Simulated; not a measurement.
`C=C[Si](C)(F)Cl` + `C=CC(F)S` → `C=C[Si](F)(F)Cl` + `C=CC(C)S`  (formal exchange of groups at the Si–C bond)

Program: an electronic-structure code. Geometries: PBE0-D4/def2-TZVP. ΔE: electronic, gas phase. CBS: MP2 limit from def2 TZ/QZ plus the TZ coupled-cluster correction, frozen cores. DFT in def2-TZVPP. B3LYP here is the variant with VWN-RPA as its local correlation; programs differ in this. Each species was taken in one conformer, which may not be the lowest.

Q: Is it downhill or uphill in electronic energy at CCSD(T)/CBS, and by how much? (An estimate is asked.)

A: Computed: Downhill: ΔE = -1.88 eV.

Q: What do these levels give: B3LYP-D4, PBE, HF/def2-TZVPP, SCS-MP2/def2-TZVPP, CCSD/def2-TZVPP, HF/CBS(def2)? (Estimate.)

A: the program gave: B3LYP-D4 -1.75, PBE -1.62, HF/def2-TZVPP -1.88, SCS-MP2/def2-TZVPP -1.93, CCSD/def2-TZVPP -1.88, HF/CBS(def2) -1.91 eV.

Largest T1 diagnostic among the species: 0.012.

From PBE to PBE0 (25 % exact exchange), in def2-TZVPP and without D4, ΔE moves by −0.09 eV.

Wall-clock time of a run on species here: PBE0-D4/def2-TZVP vibrational analysis, 2.5 min. It ran on 4 threads (processor not recorded). Development build of the program.
